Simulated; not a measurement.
`CCB(S)O[SiH3]` + `[SH][SnH2][SH]` → `CCBO[SiH3]` + `[SH][SnH]([SH])[SH]`  (redistribution)

Computed with an electronic-structure code on PBE0-D4/def2-TZVP structures; ΔE is electronic, products minus reactants. CBS: MP2 limit from def2 TZ/QZ plus the TZ coupled-cluster correction, frozen cores. Functionals use def2-TZVPP. B3LYP here is the variant with VWN-RPA as its local correlation; programs differ in this. Elements past krypton have def2 core potentials. For Sn outer-core shells are correlated without core-valence functions, which leaves a few kJ/mol of doubt a bond. One conformer a species, not always the lowest.

`CCB(S)O[SiH3]`:

Cartesian coordinates in Å:
```
C 1.987 -0.207 -0.778
C 0.933 0.893 -0.824
B -0.412 0.555 -0.084
S -1.803 1.742 -0.043
O -0.565 -0.636 0.546
Si -1.699 -1.445 1.428
H 1.618 -1.128 -1.235
H 2.897 0.086 -1.306
H 2.261 -0.449 0.251
H 0.697 1.152 -1.864
H 1.333 1.821 -0.396
H -1.187 2.696 -0.758
H -2.955 -0.660 1.526
H -1.143 -1.683 2.781
H -1.961 -2.738 0.753
```

`[SH][SnH2][SH]`:

Cartesian coordinates in Å:
```
S 0.066 0.659 2.044
Sn 0.601 0.210 -0.254
S -0.185 -1.946 -0.961
H -1.176 1.080 1.755
H -0.131 1.411 -1.217
H 2.295 0.141 -0.355
H -1.469 -1.555 -1.011
```

`CCBO[SiH3]`:

Z-matrix (Å, degrees):
```
C
C 1 1.525
H 1 1.093 2 111.3
H 1 1.092 2 112.0 3 -120.2
H 1 1.093 2 111.2 3 119.3
B 2 1.563 1 115.4 3 -64.9
H 2 1.102 1 109.3 3 177.0
H 2 1.096 1 111.5 3 61.8
O 6 1.356 2 120.1 1 154.8
H 6 1.209 2 121.6 1 -27.1
Si 9 1.652 6 132.1 2 177.6
H 11 1.483 9 108.3 6 -119.5
H 11 1.483 9 108.2 6 121.6
H 11 1.486 9 110.5 6 1.1
```

`[SH][SnH]([SH])[SH]`:

```xyz
8

S    -1.710   -1.381   -0.435
Sn   -0.436    0.460    0.428
S     0.453    1.693   -1.427
S     1.387   -0.416    1.718
H    -0.736   -2.249   -0.113
H    -1.410    1.464    1.397
H     0.212    0.671   -2.265
H     2.241   -0.243    0.696
```

Q: Is it downhill or uphill in electronic energy at CCSD(T)/CBS, and by how much? (Best estimate.)

A: The calculation gave: Uphill: ΔE = +6.3 kJ/mol.

Q: What do these levels give: PBE-D4, B3LYP-D4, ωB97M-V, r2SCAN, PBE0, MP2/def2-TZVPP, SCS-MP2/def2-TZVPP, CCSD(T)/def2-TZVPP, MP2/def2-QZVPP, SCS-MP2/def2-QZVPP, HF/CBS(def2), CCSD/CBS(def2)? (An estimate is asked.)

A: The calculation gave: PBE-D4 12.3, B3LYP-D4 8.9, ωB97M-V 10.9, r2SCAN 13.3, PBE0 10.8, MP2/def2-TZVPP 10.1, SCS-MP2/def2-TZVPP 8.7, CCSD(T)/def2-TZVPP 13.7, MP2/def2-QZVPP 5.6, SCS-MP2/def2-QZVPP 4.6, HF/CBS(def2) 3.3, CCSD/CBS(def2) 5.5 kJ/mol.

Largest T1 diagnostic among the species: 0.012.

In def2-TZVPP, CCSD(T) changes the Hartree–Fock value by +9.6 kJ/mol (the triples alone add +0.8 kJ/mol) and MP2 changes it by +6.0 kJ/mol. The D4 term adds +3.2 kJ/mol with B3LYP and +1.7 kJ/mol with PBE0; it sums over pairs of atoms, weighted by their polarisabilities, and B3LYP, whose exchange is more repulsive, gets the larger term.

Wall-clock times of runs on species here (7 to 15 atoms): PBE-D4/def2-TZVPP single point (4 runs), 2.4 to 3.2 s each on 2 to 4 threads, plus one NVIDIA H100 GPU for one of the runs; B3LYP-D4/def2-TZVPP single point (4 runs), 2.4 to 6.5 s each on 2 to 4 threads, plus one NVIDIA H100 GPU for one of the runs; B97M-V/def2-TZVPP single point (3 runs), 9 to 11 s each on 2 to 4 threads; MP2/def2-QZVPP single point (4 runs), 4 to 43 s each on 2 to 4 threads, plus one NVIDIA H100 GPU for one of the runs; PBE0-D4/def2-TZVP relaxation (4 runs), 20 to 74 s each on 2 to 4 threads, plus one NVIDIA H100 GPU for one of the runs; PBE0-D4/def2-TZVP vibrational analysis (3 runs), 92 s to 4 min each on 2 to 4 threads. They ran on AMD EPYC 7R13 or Arm Neoverse V1 (where recorded). Some hosts and some GPUs were shared, so the times are rough. The program was a development build.
